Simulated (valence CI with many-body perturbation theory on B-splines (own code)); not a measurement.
Results of a calculation; reference values are marked as such.
## Sensitivity of CI+MBPT for Rn71+

Level of theory: relativistic CI+MBPT: five valence electrons over a frozen Dirac-Fock core [Ne], a basis of 6 s, 6 p, 5 d, 3 f, 1 g functions for each j, with the one-electron correlation potential Σ1, the two-electron term Σ2, the three-electron term Σ3, Breit, model QED; selected CI, second order for the rest, scaled by the run's own slope (own B-spline code, finite nucleus).

No measured spectrum was set against this ion. As an estimate, large intervals hold to a few tenths of a per cent, small ones and those within an open d or f shell to about a per cent. Among the levels kept, up to 810 cm⁻¹ of a level comes from second order outside the variational space, and about a tenth of that is noise between levels of different J, which matters for small intervals.

The reference run has the lowest level (3s^2 3p1/2^2 3p3/2) J=3/2 and an ionisation energy of 8715.04 eV. Its largest variational space holds 10000 state functions.

Levels are named by their leading jj configuration (3d3/2^4 stands for four electrons in 3d with j = 3/2), which in mixed levels can hold well under half, so a name can repeat and another be missing. Letters in brackets count levels of one name in rising energy.

Changed runs:
A. Breit term on → off; QED terms on → off; natural orbitals for correlation on → off
B. natural orbitals for correlation on → off; core polarisation of operators on → off
C. three-electron term on → off; orbitals per symmetry with explicit Σ2 and valence Breit (the others get mean screening factors) 5 → 7
D. scale of Σ1 1 → -1 (bad on purpose)

Excitation energies of the reference run in cm⁻¹, and shifts in cm⁻¹:

| Level | Reference | A | B | C | D |
| --- | --- | --- | --- | --- | --- |
| (3s^2 3p1/2^2 3d3/2) J=3/2 | 2250360 | +21841 | +508 | +1552 | +4779 |
| (3s^2 3p1/2^2 3d5/2) J=5/2 | 3702020 | +52052 | +584 | +2309 | +1067 |
| (3s^2 3p1/2 3p3/2^2) J=3/2 | 5821290 | +62388 | -1359 | -98 | -4635 |
| (3s^2 3p1/2 3p3/2^2) J=5/2 | 5931660 | +71417 | -815 | +169 | -4628 |
| (3s^2 3p1/2 3p3/2^2) J=1/2 | 6083900 | +61017 | -448 | +370 | -4647 |
| (3s 3p1/2^2 3p3/2^2) J=5/2 | 7626310 | +76232 | -1307 | -1016 | +375 |
| (3s 3p1/2^2 3p3/2^2) J=3/2 | 7887900 | +75787 | -804 | -300 | +277 |
| (3s 3p1/2^2 3p3/2^2) J=1/2 | 7930710 | +69078 | -496 | -501 | +325 |
| (3s^2 3p1/2 3p3/2 3d3/2) J=5/2 [a] | 8039290 | +93339 | -918 | +1094 | +141 |
| (3s^2 3p1/2 3p3/2 3d3/2) J=1/2 [a] | 8076260 | +82640 | -1084 | +1084 | +126 |
| (3s^2 3p1/2 3p3/2 3d3/2) J=3/2 [a] | 8085890 | +87745 | -869 | +1051 | +179 |
| (3s^2 3p1/2 3p3/2 3d3/2) J=7/2 | 8156700 | +102909 | -192 | +1494 | +117 |
| Ionisation energy (eV) | 8715.04 | +9.52 | -0.53 | +0.56 | -1.95 |

Cost: 5 timed runs behind this took 15 to 18 s of wall time each (median 17 s), on one thread of Arm Neoverse V1. The hosts were shared with other jobs, which can slow a run.
